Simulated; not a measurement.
`C#CC[SiH2]C` + `OC(F)F` → `C[SiH2]OC(F)F` + `C#CC`  (ligand exchange at the Si–C bond)

Calculated with an electronic-structure code (gas phase, PBE0-D4/def2-TZVP geometries, no zero-point term in ΔE). CBS: MP2 limit from def2 TZ/QZ plus the TZ coupled-cluster correction, frozen cores. This one scheme is used for every species. Functionals use def2-TZVPP. One conformer a species, not always the lowest.

Question: Is it downhill or uphill in electronic energy at CCSD(T)/CBS, and by how much? (Estimate.)

Answer: Computed: Downhill: ΔE = -87.1 kJ/mol.

Question: What do these levels give: r2SCAN-D4, ωB97X-V, PBE, CCSD/def2-TZVPP, HF/def2-QZVPP, MP2/CBS(def2)? (Estimate.)

Answer: The calculation gave: r2SCAN-D4 -86.3, ωB97X-V -87.6, PBE -76.2, CCSD/def2-TZVPP -88.7, HF/def2-QZVPP -106.3, MP2/CBS(def2) -85.9 kJ/mol.

Largest T1 diagnostic among the species: 0.012.

In def2-TZVPP, CCSD(T) changes the Hartree–Fock value by +19.0 kJ/mol (the triples alone add +2.8 kJ/mol) and MP2 changes it by +20.2 kJ/mol. From PBE to PBE0 (25 % exact exchange), in def2-TZVPP and without D4, ΔE moves by −3.2 kJ/mol. The D4 term adds +3.1 kJ/mol with B3LYP and +1.7 kJ/mol with PBE0; it sums over pairs of atoms, weighted by their polarisabilities, and B3LYP, whose exchange is more repulsive, gets the larger term.

B3LYP here is the variant with VWN-RPA as its local correlation; programs differ in this.

Wall-clock times of runs on species here (6 to 13 atoms): PBE0-D4/def2-TZVPP single point (4 runs), 0.75 to 3.7 s each; wB97X-V/def2-TZVPP single point (4 runs), 2.1 to 9.5 s each; MP2/def2-QZVPP single point (3 runs), 7.5 to 32 s each; CCSD(T)/def2-TZVPP single point (4 runs), 7 s to 7 min each. They ran on 2 to 4 threads of Arm Neoverse V1 (where recorded). Some hosts were shared, and the program was a development build.
